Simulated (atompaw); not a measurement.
PBE PAW (atompaw) dataset for francium (Fr), scalar-relativistic all-electron reference.

atompaw 4.2.0.5 input, output lines left out:

```
Fr 87
GGA-PBE scalarrelativistic loggrid 2001 logderivrange -3 5 201
7 7 6 4 0 0
7 0 0.75
7 1 0
6 2 0
0 0 0
c
c
c
c
c
c
v
c
c
c
c
v
v
c
c
c
v
c
3
3.00 2.80 2.00 1.95
y
0.1
n
n
y
2.1
n
y
-0.2
y
1.35
n
custom polynom2 7 10 vanderbiltortho besselshape
4 0 troulliermartins
3.00
3.00
3.00
3.00
3.00
3.00
3.00
3.00
```

Problem. Estimate the cutoffs (Ry, on a coarse ladder) from which the occupation-weighted sum of valence levels, in a spherical-Bessel basis at the reference potential, stays within 10 and 1 mRy of its value at 400 Ry.

Solution. 18 Ry and 40 Ry.

Problem. What does a ghost test show?

Solution. Ghost states, extra bound levels that the all-electron valence spectrum of the same l lacks: s at -53.6 eV, s at -26.4 eV, p at -1.31 eV. A true bound ghost makes a file unfit for plane-wave use.

Problem. Is the overlap operator S = 1 + Σ q|β⟩⟨β| positive definite (Bessel basis up to 400 Ry)?

Solution. Yes: its lowest eigenvalue is 0.52 (s channel).

Problem. Which valence shell sets the plane-wave cutoff?

Solution. 6p: its level needs 21 Ry to come within 1 mRy, against 8 Ry for 7s.

Time and hardware: the atompaw run behind this took 27 s of wall time on one thread (processor not recorded).
